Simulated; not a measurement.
Results of a calculation; reference values are marked as such.
All-electron atom: Ts I in [Rn] 5f14 6d10 7s2 7p5 (a chosen configuration; the ground configuration is not known).

Code: a radial shooting solver on a logarithmic mesh with Libxc functionals. Model: Dirac Kohn-Sham, Wu-Cohen GGA, spin-unpolarised, spherical densities, finite nucleus; open shells fill j = l - 1/2 first; Fermi nuclear charge, rms radius 6.13 fm (estimated from 0.836 A^(1/3) + 0.57 fm).

Energy parts (eV):
part                       energy
total                 -1456446.29
kinetic                2198212.33
electron-nucleus      -4143168.72
Hartree                 509401.85
exchange-correlation    -20891.76

Orbitals (lengths in bohr, moments of r in powers of bohr; <r^-3> diverges for s and p1/2):
[
 {"orbital": "1s1/2", "occ.": "2", "eigenvalue (eV)": "-216182.9", "<r^-3>": "-", "<1/r>": "209.5", "<r^4>": "4.667e-08"},
 {"orbital": "2s1/2", "occ.": "2", "eigenvalue (eV)": "-44935.73", "<r^-3>": "-", "<1/r>": "57.20", "<r^4>": "5.389e-06"},
 {"orbital": "2p1/2", "occ.": "2", "eigenvalue (eV)": "-44033.25", "<r^-3>": "-", "<1/r>": "58.86", "<r^4>": "2.684e-06"},
 {"orbital": "2p3/2", "occ.": "4", "eigenvalue (eV)": "-30006.63", "<r^-3>": "88090", "<1/r>": "30.32", "<r^4>": "9.591e-06"},
 {"orbital": "3s1/2", "occ.": "2", "eigenvalue (eV)": "-12175.40", "<r^-3>": "-", "<1/r>": "19.71", "<r^4>": "0.0001972"},
 {"orbital": "3p1/2", "occ.": "2", "eigenvalue (eV)": "-11683.26", "<r^-3>": "-", "<1/r>": "20.00", "<r^4>": "0.0001551"},
 {"orbital": "3p3/2", "occ.": "4", "eigenvalue (eV)": "-8265.033", "<r^-3>": "24490", "<1/r>": "12.43", "<r^4>": "0.0003868"},
 {"orbital": "3d3/2", "occ.": "4", "eigenvalue (eV)": "-7444.033", "<r^-3>": "4451", "<1/r>": "12.33", "<r^4>": "0.0002301"},
 {"orbital": "3d5/2", "occ.": "6", "eigenvalue (eV)": "-6896.247", "<r^-3>": "2836", "<1/r>": "11.33", "<r^4>": "0.0002867"},
 {"orbital": "4s1/2", "occ.": "2", "eigenvalue (eV)": "-3564.986", "<r^-3>": "-", "<1/r>": "8.308", "<r^4>": "0.003685"},
 {"orbital": "4p1/2", "occ.": "2", "eigenvalue (eV)": "-3312.102", "<r^-3>": "-", "<1/r>": "8.304", "<r^4>": "0.003476"},
 {"orbital": "4p3/2", "occ.": "4", "eigenvalue (eV)": "-2323.580", "<r^-3>": "7336", "<1/r>": "5.746", "<r^4>": "0.007557"},
 {"orbital": "4d3/2", "occ.": "4", "eigenvalue (eV)": "-1919.992", "<r^-3>": "1316", "<1/r>": "5.578", "<r^4>": "0.007031"},
 {"orbital": "4d5/2", "occ.": "6", "eigenvalue (eV)": "-1768.956", "<r^-3>": "805.3", "<1/r>": "5.217", "<r^4>": "0.008395"},
 {"orbital": "4f5/2", "occ.": "6", "eigenvalue (eV)": "-1241.287", "<r^-3>": "222.2", "<1/r>": "5.011", "<r^4>": "0.006617"},
 {"orbital": "4f7/2", "occ.": "8", "eigenvalue (eV)": "-1196.206", "<r^-3>": "199.3", "<1/r>": "4.877", "<r^4>": "0.007183"},
 {"orbital": "5s1/2", "occ.": "2", "eigenvalue (eV)": "-973.9898", "<r^-3>": "-", "<1/r>": "3.842", "<r^4>": "0.05159"},
 {"orbital": "5p1/2", "occ.": "2", "eigenvalue (eV)": "-856.3848", "<r^-3>": "-", "<1/r>": "3.763", "<r^4>": "0.05488"},
 {"orbital": "5p3/2", "occ.": "4", "eigenvalue (eV)": "-563.8210", "<r^-3>": "2168", "<1/r>": "2.774", "<r^4>": "0.1167"},
 {"orbital": "5d3/2", "occ.": "4", "eigenvalue (eV)": "-389.9193", "<r^-3>": "357.1", "<1/r>": "2.577", "<r^4>": "0.1475"},
 {"orbital": "5d5/2", "occ.": "6", "eigenvalue (eV)": "-349.9883", "<r^-3>": "213.8", "<1/r>": "2.428", "<r^4>": "0.1769"},
 {"orbital": "5f5/2", "occ.": "6", "eigenvalue (eV)": "-141.7881", "<r^-3>": "46.53", "<1/r>": "2.092", "<r^4>": "0.3148"},
 {"orbital": "5f7/2", "occ.": "8", "eigenvalue (eV)": "-132.6390", "<r^-3>": "41.06", "<1/r>": "2.037", "<r^4>": "0.3457"},
 {"orbital": "6s1/2", "occ.": "2", "eigenvalue (eV)": "-202.3809", "<r^-3>": "-", "<1/r>": "1.750", "<r^4>": "0.7942"},
 {"orbital": "6p1/2", "occ.": "2", "eigenvalue (eV)": "-156.7406", "<r^-3>": "-", "<1/r>": "1.650", "<r^4>": "0.9927"},
 {"orbital": "6p3/2", "occ.": "4", "eigenvalue (eV)": "-88.3439", "<r^-3>": "478.2", "<1/r>": "1.230", "<r^4>": "2.427"},
 {"orbital": "6d3/2", "occ.": "4", "eigenvalue (eV)": "-33.4738", "<r^-3>": "57.68", "<1/r>": "0.9983", "<r^4>": "5.883"},
 {"orbital": "6d5/2", "occ.": "6", "eigenvalue (eV)": "-27.2380", "<r^-3>": "32.67", "<1/r>": "0.9287", "<r^4>": "7.779"},
 {"orbital": "7s1/2", "occ.": "2", "eigenvalue (eV)": "-23.4973", "<r^-3>": "-", "<1/r>": "0.6959", "<r^4>": "23.71"},
 {"orbital": "7p1/2", "occ.": "2", "eigenvalue (eV)": "-12.1596", "<r^-3>": "-", "<1/r>": "0.5872", "<r^4>": "48.96"},
 {"orbital": "7p3/2", "occ.": "3", "eigenvalue (eV)": "-4.5772", "<r^-3>": "42.59", "<1/r>": "0.3984", "<r^4>": "222.8"}
]

The highest occupied level is 7p3/2 at -4.577 eV. The electron density at the nucleus is 5.545e+07 e/bohr^3. Summed over all electrons, <r^2> = 97.26 bohr^2, which gives a Langevin (diamagnetic) susceptibility term of -77 x 10^-6 cm^3/mol. The density falls to 0.001 e/bohr^3 at r = 4.86 bohr.

Cost: the calculation behind this took 0.21 s on one thread of Arm Neoverse V2. The host was shared with other jobs, which can slow a run.
